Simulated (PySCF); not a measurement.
Al(Cl)3(NH3) cation (AlCl3H3N), SMILES N.[Cl][Al]([Cl])[Cl] (of its parts, which are bonded in the computed structure), charge +1, multiplicity 2.

Geometry: r2SCAN-D4/def2-SVP. The multiplicity is an assumed one; no other spin state was optimised. The isomer is the one that the SMILES or the coordinates give; other isomers of the formula were not compared.

Two levels are set side by side: PBE/def2-TZVP (PySCF) and ωB97X/def2-TZVP (PySCF). Same geometry, gas phase. Differences are taken from unrounded values.

```tsv
quantity	ωB97X
α-spin orbital gap (eV)	14.17
β-spin orbital gap (eV)	4.91
mean polarisability (bohr³)	211.4
```

Problem. What does PBE give, and how far is it from ωB97X? (Estimate from the structure and the level; the computed values follow.)

Solution. 
```
quantity                      PBE  PBE minus ωB97X
---------------------------  ----  ---------------
α-spin orbital gap (eV)      7.18            -6.98
β-spin orbital gap (eV)      0.32            -4.59
mean polarisability (bohr³)  93.7           -117.7
```

Rough cost on one machine, each run with all the roots and properties that it gave: ωB97X against PBE about 3 times.
